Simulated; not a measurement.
Valence configurations of Db I (all share [Rn]). Calculated with a radial shooting solver on a logarithmic mesh with Libxc functionals: Dirac Kohn-Sham, BLYP, spin-unpolarised, spherical densities, point nucleus; open shells fill j = l - 1/2 first. Energies are relative to 5f14 6d3 7s2; eigenvalues in eV.

5f14 6d3 7s2: E (eV) 0.000; e(5f5/2) -23.718; e(5f7/2) -20.393; e(6d3/2) -3.066
5f14 6d3.5 7s1.5: E (eV) 1.516; e(5f5/2) -23.156; e(5f7/2) -19.832; e(6d3/2) -2.779
5f14 6d2 7s2 7p1: E (eV) 1.620; e(5f5/2) -26.282; e(5f7/2) -22.952; e(6d3/2) -4.757; e(7p1/2) -2.655
5f14 6d3 7s1.5 7p0.5: E (eV) 2.090; e(5f5/2) -24.324; e(5f7/2) -20.998; e(6d3/2) -3.555; e(7p1/2) -2.194
5f14 6d3 7s1 7p1: E (eV) 4.232; e(5f5/2) -24.904; e(5f7/2) -21.577; e(6d3/2) -4.017; e(7p1/2) -2.459
5f14 6d1 7s2 7p2: E (eV) 4.240; e(5f5/2) -29.044; e(5f7/2) -25.708; e(6d3/2) -6.540; e(7p1/2) -3.387
5f13.5 6d1 7s2 7p2.5: E (eV) 17.252; e(5f5/2) -33.665; e(5f7/2) -30.265; e(6d3/2) -8.523; e(7p1/2) -4.132; e(7p3/2) -2.180
5f13 6d4 7s2: E (eV) 19.331; e(5f5/2) -28.723; e(5f7/2) -25.278; e(6d3/2) -3.933
5f13 6d1 7s2 7p3: E (eV) 32.338; e(5f5/2) -38.345; e(5f7/2) -34.881; e(6d3/2) -10.535; e(7p1/2) -4.862; e(7p3/2) -2.610
5f13 7s2 7p4: E (eV) 41.259; e(5f5/2) -42.370; e(5f7/2) -38.896; e(7p1/2) -6.108; e(7p3/2) -3.387

NIST lists [Rn] 5f14 6d3 7s2 as the ground configuration; this level of theory agrees among the configurations tried. The energies are those of spherical spin-averaged densities, not of single terms.

Time and hardware: 10 timed runs behind this took 0.29 to 0.33 s of wall time each (median 0.33 s), on one thread (processor not recorded).
